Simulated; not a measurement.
C8HClCo2O6⁺, that is Co2(CO)6(mu-HCCCl) with one electron fewer. Total charge 1; doublet. Geometry PBE-D4/def2-SVP; atoms count from 1.

```xyz
18

Co    1.077    0.424   -0.197
C     2.265    1.329    0.857
O     3.002    1.898    1.524
C     0.374    1.837   -1.089
O    -0.016    2.737   -1.687
C     2.309   -0.229   -1.380
O     3.069   -0.647   -2.130
Co   -1.127   -0.381    0.111
C    -2.283   -1.618    0.714
O    -3.010   -2.412    1.108
C    -2.075    1.087    0.603
O    -2.666    2.011    0.940
C    -1.493   -0.531   -1.674
O    -1.692   -0.646   -2.798
C     0.605   -1.397    0.400
H     1.013   -2.388    0.170
C     0.225   -0.631    1.437
Cl    0.424   -0.443    3.093
```

Single mean-field runs in def2-TZVP are fitted with def2-universal-jkfit. The relaxed charge 1 doublet is spin-contaminated (final ⟨S²⟩ up to 1.09, 0.75 for a pure state).

Question: Estimate the Mulliken populations from the PBE0/def2-TZVP orbitals of the program.

Answer: 
```json
{"atom": "Co1", "charge (e)": "0.14", "spin (α − β)": "1.32", "d electrons": "7.68"}
{"atom": "C2", "charge (e)": "0.05", "spin (α − β)": "0.04", "d electrons": "–"}
{"atom": "O3", "charge (e)": "0.02", "spin (α − β)": "-0.02", "d electrons": "–"}
{"atom": "C4", "charge (e)": "0.01", "spin (α − β)": "0.00", "d electrons": "–"}
{"atom": "O5", "charge (e)": "0.02", "spin (α − β)": "0.00", "d electrons": "–"}
{"atom": "C6", "charge (e)": "0.06", "spin (α − β)": "0.03", "d electrons": "–"}
{"atom": "O7", "charge (e)": "0.03", "spin (α − β)": "-0.01", "d electrons": "–"}
{"atom": "Co8", "charge (e)": "0.11", "spin (α − β)": "-0.31", "d electrons": "7.70"}
{"atom": "C9", "charge (e)": "0.09", "spin (α − β)": "-0.04", "d electrons": "–"}
{"atom": "O10", "charge (e)": "0.02", "spin (α − β)": "0.01", "d electrons": "–"}
{"atom": "C11", "charge (e)": "0.05", "spin (α − β)": "0.02", "d electrons": "–"}
{"atom": "O12", "charge (e)": "0.02", "spin (α − β)": "-0.01", "d electrons": "–"}
{"atom": "C13", "charge (e)": "0.07", "spin (α − β)": "0.01", "d electrons": "–"}
{"atom": "O14", "charge (e)": "0.01", "spin (α − β)": "-0.01", "d electrons": "–"}
{"atom": "C15", "charge (e)": "0.04", "spin (α − β)": "-0.11", "d electrons": "–"}
{"atom": "H16", "charge (e)": "0.22", "spin (α − β)": "-0.01", "d electrons": "–"}
{"atom": "C17", "charge (e)": "-0.05", "spin (α − β)": "0.06", "d electrons": "–"}
{"atom": "Cl18", "charge (e)": "0.09", "spin (α − β)": "0.02", "d electrons": "–"}
```
Mulliken values depend strongly on the basis.

Question: Where does the spin sit?

Answer: Summed by element: Co 1.01, C 0.01, O -0.04, H -0.01, Cl 0.02, of 1 unpaired in all. Largest on single atoms: Co1 1.32, Co8 -0.31, C15 -0.11.

Question: And the Mayer bond orders between heavy atoms (over 0.3)?

Answer: Co1–C2 0.80 (1.83 Å); Co1–C4 0.80 (1.81 Å); Co1–C6 0.79 (1.83 Å); Co1–Co8 0.45 (2.37 Å); Co1–C15 0.54 (1.97 Å); Co1–C17 0.48 (2.12 Å); Co8–C9 0.82 (1.80 Å); Co8–C11 0.80 (1.82 Å); Co8–C13 0.79 (1.83 Å); Co8–C15 0.63 (2.03 Å); Co8–C17 0.76 (1.91 Å); C2–O3 2.42 (1.15 Å); C4–O5 2.39 (1.15 Å); C6–O7 2.42 (1.15 Å); C9–O10 2.41 (1.15 Å); C11–O12 2.40 (1.15 Å); C13–O14 2.40 (1.15 Å); C15–C17 1.34 (1.34 Å); C17–Cl18 1.23 (1.68 Å).
